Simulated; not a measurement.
Reactions of `F[SiH]([SiH3])C[SiH3]`.

Program: an electronic-structure code. Geometries: PBE0-D4/def2-TZVP. ΔE: electronic, gas phase. CBS: MP2 limit from def2 TZ/QZ plus the TZ coupled-cluster correction, frozen cores. This one scheme is used for every species. DFT in def2-TZVPP. B3LYP here is the variant with VWN-RPA as its local correlation; programs differ in this. For Ge, Se outer-core shells are correlated without core-valence functions, which leaves a few kJ/mol of doubt a bond. Scalar relativity is left out up to krypton. One conformer a species, not always the lowest.

| reaction | B3LYP-D4 (kJ/mol) | MP2/CBS(def2) (kJ/mol) | ωB97M-V (kJ/mol) | CCSD(T)/CBS(def2) (kJ/mol) |
| --- | --- | --- | --- | --- |
| `F[SiH]([SiH3])C[SiH3]` + H₂S → `F[SiH]([SiH3])S` + `C[SiH3]` | -59 | -60 | -57 | -57 |
| `F[SiH]([SiH3])C[SiH3]` → `C[SiH](F)[SiH3]` + `[SiH2]` | 234 | 261 | 236 | 241 |
| `F[SiH]([SiH3])C[SiH3]` + `CB(C)O` → `CB(C)O[SiH3]` + `C[SiH](F)[SiH3]` | -80 | -78 | -75 | -77 |
| `F[SiH]([SiH3])C[SiH3]` + `[NH2][AlH][OH]` → `[OH][AlH][NH][SiH3]` + `F[SiH2]C[SiH3]` | -55 | -66 | -60 | -58 |
| `F[SiH]([SiH3])C[SiH3]` + `BC=C` → `BC(=C)C[SiH3]` + `F[SiH2][SiH3]` | 49 | 50 | 53 | 51 |
| `F[SiH]([SiH3])C[SiH3]` + H₂ → `C[SiH](F)[SiH3]` + SiH₄ | -20 | -9 | -17 | -15 |
| `F[SiH]([SiH3])C[SiH3]` + `N[SiH](N)Cl` → `N[SiH](Cl)N[SiH3]` + `C[SiH](F)[SiH3]` | -51 | -50 | -48 | -49 |
| `F[SiH]([SiH3])C[SiH3]` + `[NH2][GeH2][OH]` → `[OH][GeH2][NH][SiH3]` + `F[SiH2]C[SiH3]` | -65 | -77 | -71 | -69 |
| `F[SiH]([SiH3])C[SiH3]` + `[CH3][AlH][SH]` → `[CH3][AlH][S][SiH3]` + `F[SiH2]C[SiH3]` | -62 | -78 | -68 | -67 |
| `F[SiH]([SiH3])C[SiH3]` + `C=[Se]` → `[SiH3]CC=[Se]` + `F[SiH2][SiH3]` | 22 | 24 | 29 | 28 |

Largest T1 diagnostic: 0.016, for `[SiH3]CC=[Se]`.

Wall-clock times of runs on species here (2 to 14 atoms): PBE0-D4/def2-TZVPP single point (24 runs), 0.05 to 6 s each on 2 to 4 threads, plus one NVIDIA H100 GPU for one of the runs; PBE0-D4/def2-TZVP vibrational analysis (18 runs), 0.15 s to 5.7 min each on 2 to 4 threads. They ran on various AMD EPYC, Arm Neoverse and Intel Xeon processors (where recorded). Some hosts and some GPUs were shared with other jobs. The program was a development build.
